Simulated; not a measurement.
Exchange energies: the exact (Fock) value of the Kohn-Sham orbitals and density-functional approximations, in hartree. Species: Cu [Ar] 3d10 4s1; Mc [Rn] 5f14 6d10 7s2 7p3; S4+ [Ne] 3s2; Lr3+ [Rn] 5f14. Calculated with a radial shooting solver on a logarithmic mesh with Libxc functionals: non-relativistic Kohn-Sham, exchange-only PBE, spin-polarised, spherical densities, point nucleus. Every spin shell is full or empty, so the densities are truly spherical. Functionals are evaluated on that one density, not self-consistently.

| functional | Cu | Mc | S4+ | Lr3+ |
|---|---|---|---|---|
| exact | -65.4897 | -620.386 | -23.4903 | -519.278 |
| LDA | -61.818 | -600.18 | -21.568 | -501.83 |
| PBEsol | -64.016 | -610.55 | -22.658 | -511.00 |
| revPBE | -65.689 | -618.53 | -23.479 | -518.05 |
| PW91 | -65.830 | -620.36 | -23.470 | -519.59 |
| OPTX | -66.228 | -634.44 | -23.498 | -530.80 |
| B86b | -65.881 | -619.97 | -23.525 | -519.29 |
| G96 | -66.003 | -623.14 | -23.518 | -521.89 |
| SCAN | -65.886 | -619.91 | -23.547 | -519.32 |
| r2SCAN | -65.720 | -618.59 | -23.486 | -518.15 |
| MS2 | -65.555 | -615.95 | -23.526 | -515.86 |
| Tao-Mo | -65.428 | -615.12 | -23.472 | -515.11 |
| MVS | -65.706 | -620.33 | -23.417 | -519.52 |

Timing: 4 timed runs behind this took 0.09 to 0.39 s of wall time each, on one thread (processor not recorded).
